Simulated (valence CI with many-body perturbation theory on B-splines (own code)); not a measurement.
**Forbidden lines of At⁴³⁺**

Method: relativistic CI+MBPT: six valence electrons over a frozen Dirac-Fock core [Kr], radial functions for each j: 7 s, 7 p, 8 d, 6 f, 4 g, 1 h, with the one-electron correlation potential Σ1, the two-electron term Σ2, the three-electron term Σ3, Breit, model QED; selected CI, second order for the rest, scaled by the run's own slope (own B-spline code, finite nucleus).

No measured spectrum was set against this ion. As an estimate, large intervals hold to a few tenths of a per cent, small ones and those within an open d or f shell to about a per cent. Among the levels kept, up to 710 cm⁻¹ of a level comes from second order outside the variational space, and about a tenth of that is noise between levels of different J, which matters for small intervals. Only levels of the ground parity were solved; by the run's estimate the other parity begins above the list, which can be wrong where configurations are misplaced.

Lines 1 to 50 of 109 in falling wavelength, among levels below 157.98 eV, chosen from the decays that carry over 1 % of a level's rate. Wavelengths and rates use the calculated energies. Electric multipoles are in the length gauge with retardation, E1 and E2 with the static RPA response of the core. M1 uses the relativistic operator with retardation. S is in atomic units (e²a₀⁴ for E2 and M2, e²a₀⁶ for E3), for M1 in squared Bohr magnetons. Weak lines are less certain than strong ones. Lines between different terms over intervals too small for the method are left out, as are lines whose strength nearly cancels. The highest levels of a list are the least certain.

Levels are named by their leading jj configuration (3d3/2^4 stands for four electrons in 3d with j = 3/2), which in mixed levels can hold well under half, so a name can repeat and another be missing. Letters in brackets count levels of one name in rising energy.

```csv
λ vac (nm),Upper,Lower,Type,A (s⁻¹),S (a.u.)
363.6,(4d3/2^4 4d5/2^2) J=2,(4d3/2^4 4d5/2^2) J=4,E2,5.66e-03,1.61e-02
191.8,(4d3/2^3 4d5/2^3) J=4 [b],(4d3/2^3 4d5/2^3) J=3 [b],M1,2.87e+02,6.75e-01
189.7,(4d3/2^3 4d5/2^3) J=2 [b],(4d3/2^3 4d5/2^3) J=3 [b],M1,8.43e+02,1.07e+00
144.8,(4d3/2^4 4d5/2^2) J=0,(4d3/2^4 4d5/2^2) J=2,E2,2.08e+00,1.19e-02
127.4,(4d3/2^3 4d5/2^3) J=0,(4d3/2^3 4d5/2^3) J=1 [a],M1,5.84e+03,4.48e-01
122.2,(4d3/2^3 4d5/2^3) J=4 [b],(4d3/2^3 4d5/2^3) J=5,M1,6.38e+02,3.89e-01
102.6,(4d3/2^3 4d5/2^3) J=1 [b],(4d3/2^3 4d5/2^3) J=1 [a],M1,3.04e+03,3.65e-01
88.09,(4d3/2^3 4d5/2^3) J=4 [b],(4d3/2^3 4d5/2^3) J=4 [a],M1,1.82e+03,4.16e-01
83.40,(4d3/2^3 4d5/2^3) J=2 [b],(4d3/2^3 4d5/2^3) J=3 [a],M1,4.53e+03,4.87e-01
53.20,(4d3/2^2 4d5/2^4) J=0 [a],(4d3/2^3 4d5/2^3) J=1 [b],M1,2.82e+04,1.57e-01
52.42,(4d3/2^3 4d5/2^3) J=1 [a],(4d3/2^4 4d5/2^2) J=0,M1,6.28e+04,1.01e+00
50.43,(4d3/2^2 4d5/2^4) J=4 [a],(4d3/2^3 4d5/2^3) J=4 [b],M1,1.05e+04,4.51e-01
49.55,(4d3/2^2 4d5/2^4) J=3 [a],(4d3/2^3 4d5/2^3) J=3 [c],M1,9.61e+03,3.04e-01
49.54,(4d3/2^2 4d5/2^4) J=0 [b],(4d3/2^2 4d5/2^4) J=1,M1,2.01e+04,9.04e-02
48.41,(4d3/2^2 4d5/2^4) J=3 [a],(4d3/2^3 4d5/2^3) J=2 [b],M1,2.22e+04,6.53e-01
46.38,(4d3/2^2 4d5/2^4) J=5,(4d3/2^3 4d5/2^3) J=4 [b],M1,6.09e+04,2.48e+00
44.40,(4d3/2^2 4d5/2^4) J=2 [a],(4d3/2^3 4d5/2^3) J=3 [b],M1,1.14e+04,1.85e-01
42.18,(4d3/2^2 4d5/2^4) J=3 [b],(4d3/2^3 4d5/2^3) J=2 [b],M1,1.93e+04,3.76e-01
42.07,(4d3/2^2 4d5/2^4) J=3 [b],(4d3/2^3 4d5/2^3) J=4 [b],M1,1.07e+05,2.06e+00
41.37,(4d3/2^3 4d5/2^3) J=3 [a],(4d3/2^4 4d5/2^2) J=2,M1,1.29e+05,2.37e+00
41.34,(4d3/2^2 4d5/2^4) J=1,(4d3/2^3 4d5/2^3) J=2 [b],M1,9.48e+04,7.45e-01
40.61,(4d3/2^2 4d5/2^4) J=1,(4d3/2^3 4d5/2^3) J=1 [b],M1,1.06e+05,7.87e-01
40.08,(4d3/2 4d5/2^5) J=3,(4d3/2^2 4d5/2^4) J=4 [c],M1,1.13e+05,1.88e+00
40.00,(4d3/2^2 4d5/2^4) J=4 [b],(4d3/2^3 4d5/2^3) J=3 [c],M1,2.00e+04,4.26e-01
39.93,(4d3/2^2 4d5/2^4) J=4 [a],(4d3/2^3 4d5/2^3) J=3 [b],M1,3.06e+04,6.50e-01
39.16,(4d3/2^2 4d5/2^4) J=4 [b],(4d3/2^3 4d5/2^3) J=4 [b],M1,5.26e+03,1.05e-01
38.88,(4d3/2^2 4d5/2^4) J=2 [b],(4d3/2^3 4d5/2^3) J=2 [b],M1,1.67e+04,1.81e-01
38.63,(4d3/2 4d5/2^5) J=2,(4d3/2^2 4d5/2^4) J=2 [c],M1,6.94e+04,7.41e-01
38.57,(4d3/2^2 4d5/2^4) J=3 [a],(4d3/2^3 4d5/2^3) J=3 [b],M1,4.00e+04,5.96e-01
38.49,(4d3/2^3 4d5/2^3) J=1 [a],(4d3/2^4 4d5/2^2) J=2,M1,5.09e+05,3.23e+00
38.23,(4d3/2^2 4d5/2^4) J=2 [b],(4d3/2^3 4d5/2^3) J=1 [b],M1,8.07e+03,8.35e-02
37.70,(4d3/2^2 4d5/2^4) J=1,(4d3/2^3 4d5/2^3) J=0,M1,1.33e+05,7.94e-01
37.64,(4d3/2^2 4d5/2^4) J=3 [a],(4d3/2^3 4d5/2^3) J=2 [a],M1,1.10e+05,1.53e+00
37.50,(4d3/2 4d5/2^5) J=3,(4d3/2^2 4d5/2^4) J=2 [c],M1,1.84e+05,2.52e+00
37.14,(4d3/2^3 4d5/2^3) J=3 [a],(4d3/2^4 4d5/2^2) J=4,M1,3.74e+05,4.98e+00
36.45,(4d3/2^2 4d5/2^4) J=2 [a],(4d3/2^3 4d5/2^3) J=1 [a],M1,2.49e+05,2.24e+00
36.36,(4d3/2^3 4d5/2^3) J=4 [a],(4d3/2^4 4d5/2^2) J=4,M1,4.56e+05,7.32e+00
35.70,(4d3/2^2 4d5/2^4) J=4 [a],(4d3/2^3 4d5/2^3) J=5,M1,1.25e+05,1.89e+00
35.03,(4d3/2^2 4d5/2^4) J=0 [a],(4d3/2^3 4d5/2^3) J=1 [a],M1,1.19e+06,1.89e+00
34.69,(4d3/2^3 4d5/2^3) J=1 [b],(4d3/2^4 4d5/2^2) J=0,M1,2.02e+05,9.36e-01
34.50,(4d3/2^2 4d5/2^4) J=3 [b],(4d3/2^3 4d5/2^3) J=3 [b],M1,2.27e+05,2.42e+00
34.20,(4d3/2^2 4d5/2^4) J=2 [a],(4d3/2^3 4d5/2^3) J=3 [a],M1,8.18e+05,6.07e+00
33.93,(4d3/2^2 4d5/2^4) J=5,(4d3/2^3 4d5/2^3) J=6,M1,2.73e+05,4.34e+00
33.80,(4d3/2^2 4d5/2^4) J=2 [c],(4d3/2^3 4d5/2^3) J=3 [c],M1,2.34e+05,1.68e+00
33.76,(4d3/2^2 4d5/2^4) J=3 [b],(4d3/2^3 4d5/2^3) J=2 [a],M1,1.50e+05,1.49e+00
33.62,(4d3/2^2 4d5/2^4) J=5,(4d3/2^3 4d5/2^3) J=5,M1,1.40e+05,2.16e+00
33.27,(4d3/2^2 4d5/2^4) J=2 [c],(4d3/2^3 4d5/2^3) J=2 [b],M1,2.70e+05,1.84e+00
33.22,(4d3/2^2 4d5/2^4) J=1,(4d3/2^3 4d5/2^3) J=2 [a],M1,9.48e+04,3.87e-01
33.08,(4d3/2 4d5/2^5) J=2,(4d3/2^2 4d5/2^4) J=2 [b],M1,1.84e+05,1.24e+00
33.05,(4d3/2^3 4d5/2^3) J=2 [a],(4d3/2^4 4d5/2^2) J=2,M1,3.05e+05,2.04e+00
```

The run behind this needed 17 min (wall time) on one thread of Intel Xeon at 2.3 GHz. The host was shared with other jobs, which can slow a run.
